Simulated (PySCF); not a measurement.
## Removing the step error of a finite difference

System: H$_{5}$ClOSi$_{2}$ (SMILES [SiH3]O[SiH2]Cl), singlet, at a GFN2-xTB geometry. Level: PySCF with PBE/6-31G, polarisability. Sums are taken with unrounded values, so a last digit can differ.

Second differences of the energy in a field along z gave a polarisability along z of 55.943 bohr³ at step 0.02 and 56.497 bohr³ at step 0.05 (atomic units).

Q: Extrapolate to zero step.

A: The leading error of a symmetric difference goes as h², so A(h) = A0 + c h². Then c = (56.497 - (55.943))/(0.05² - 0.02²) = 264 (atomic units) and A0 = 55.943 - c × 0.02² = 55.837 bohr³. The analytic value from the same program and level is 55.843 bohr³: the smaller step missed it by 0.100, the extrapolation by -0.006.
